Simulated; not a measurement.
Values are calculated unless marked as measured or tabulated.
Species: the niobium ion Nb4+. Configuration: [Kr] 4d1. Code: a radial shooting solver on a logarithmic mesh with Libxc functionals. Model: Dirac Kohn-Sham, PBE, spin-unpolarised, spherical densities, finite nucleus; open shells fill j = l - 1/2 first; Fermi nuclear charge, rms radius 4.324 fm.

Spin-orbit splittings of the eigenvalues, e(l+1/2) - e(l-1/2), with zeta = 2 splitting/(2l+1) and mean radii in bohr:

shell,occ.,splitting (eV),zeta (eV),<r> j=l-1/2,<r> j=l+1/2
2p,6,95.77,63.85,0.1346,0.1391
3p,6,15.53,10.35,0.4384,0.4489
3d,10,2.894,1.157,0.4305,0.4340
4p,6,2.275,1.517,1.233,1.259
4d,1,0.2688,0.1075,1.602,1.612

Cost: the calculation behind this took 0.07 s of wall time on one thread (processor not recorded).
